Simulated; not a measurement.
S2+, 14 electrons, occupied as [Ne] 3s2 3p2.

All-electron calculation, scalar-relativistic Kohn-Sham, BLYP, spin-polarised, spherical densities, point nucleus; open shells are filled with parallel spins first. Program: a radial shooting solver on a logarithmic mesh with Libxc functionals.

Energy parts (eV):
total: -10831.063
kinetic: 10874.422
electron-nucleus: -25481.674
Hartree: 4457.011
exchange-correlation: -680.821

Orbitals (lengths in bohr, moments of r in powers of bohr; r(90%) holds 90 % of the orbital's charge):
| orbital | occ. | eigenvalue (eV) | r(90%) |
|---|---|---|---|
| 1s up | 1 | -2433.797 | 0.173 |
| 1s down | 1 | -2433.441 | 0.173 |
| 2s up | 1 | -237.2225 | 0.751 |
| 2s down | 1 | -236.8880 | 0.751 |
| 2p up | 3 | -182.3722 | 0.737 |
| 2p down | 3 | -181.9046 | 0.736 |
| 3s up | 1 | -40.2053 | 2.34 |
| 3s down | 1 | -37.7572 | 2.37 |
| 3p up | 2 | -28.7415 | 2.67 |
| 3p down | 0 | -26.4411 | 2.75 |

The highest occupied level is 3p up at -28.741 eV. Summed over all electrons, <r^2> = 14.90 bohr^2, which gives a Langevin (diamagnetic) susceptibility term of -11.8 x 10^-6 cm^3/mol. Spin moment in Bohr magnetons: 2. For comparison, the ionisation energy in NIST's Atomic Spectra Database is 34.86 eV (semi-empirical). In exact Kohn-Sham theory the highest level is minus the ionisation energy, but local and semilocal functionals leave it too shallow, through self-interaction and a potential that decays too fast; potentials with the right tail come closer. The density falls to 0.001 e/bohr^3 at r = 3.38 bohr.

Cost: the calculation behind this needed 0.1 s of wall time on one thread (processor not recorded).
